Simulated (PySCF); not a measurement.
Here is a job for PySCF.
```python
from pyscf import gto, scf, cc

mol = gto.Mole()
mol.atom = '''
    C    -0.00000000   -0.00000000   -0.46866096
    C     0.00000000    0.00000000    0.72327087
    H    -0.00000000   -0.00000000   -1.52765945
'''
mol.basis = '6-31g'
mol.spin = 1
mol.verbose = 4
mol.build()

mf = scf.UHF(mol)
mf.kernel()

mycc = cc.CCSD(mf)
mycc.direct = True
mycc.kernel()
et = mycc.ccsd_t()
print('E(CCSD(T)) = %.10f' % (mycc.e_tot + et))
```

What is the computed total energy (CCSD(T)/6-31G in PySCF)?

-76.2995 Eh

Estimate the MP2 correlation energy that CCSD(T)/6-31G returns for this input.

-0.1317 Eh

Estimate the SCF-reference <S^2> that CCSD(T)/6-31G returns for this input.

1.174

Give the SCF-reference HOMO energy at the level CCSD(T)/6-31G.

-11.59 eV

These values belong to the state on which the SCF converged, which isn't shown to be the lowest.
